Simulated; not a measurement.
Reactions of C2H6OSi2 (`O=C1C[SiH]1[SiH3]`).

Calculated with an electronic-structure code (gas phase, PBE0-D4/def2-TZVP geometries, no zero-point term in ΔE). CBS: MP2 limit from def2 TZ/QZ plus the TZ coupled-cluster correction, frozen cores. For Br, Se outer-core shells are correlated without core-valence functions, which leaves a few kJ/mol of doubt a bond. Scalar relativity is left out up to krypton. Each species was taken in one conformer, which may not be the lowest.

(1) Order these by ΔE at CCSD(T)/CBS, lowest first. (An estimate is asked.)
A. `O=C1C[SiH]1[SiH3]` + `CC#CS` → `CC#CS[SiH3]` + `O=C1C[SiH2]1`
B. `O=C1C[SiH]1[SiH3]` + `CSBO` → `CSBO[SiH3]` + `O=C1C[SiH2]1`
C. `O=C1C[SiH]1[SiH3]` + `NB[SeH]` → `[SiH3]NB[SeH]` + `O=C1C[SiH2]1`
D. `O=C1C[SiH]1[SiH3]` + `CO[SiH](O)Br` → `CO[Si](O)([SiH3])Br` + `O=C1C[SiH2]1`
E. `O=C1C[SiH]1[SiH3]` + `C[SiH](O)S` → `C[SiH](S)O[SiH3]` + `O=C1C[SiH2]1`

Largest T1 diagnostic: 0.017, for `O=C1C[SiH]1[SiH3]`.

Answers

(1) E (-89.6 kJ/mol), B (-75.2 kJ/mol), A (-46.0 kJ/mol), C (-29.6 kJ/mol), D (+16.7 kJ/mol).

Wall times of runs on species here: PBE0-D4/def2-TZVP vibrational analysis (7 runs), 86 s to 2.8 min each. They ran on 2 to 4 threads of Arm Neoverse V1 or Arm Neoverse V2 (where recorded). Some shared hosts; development build.
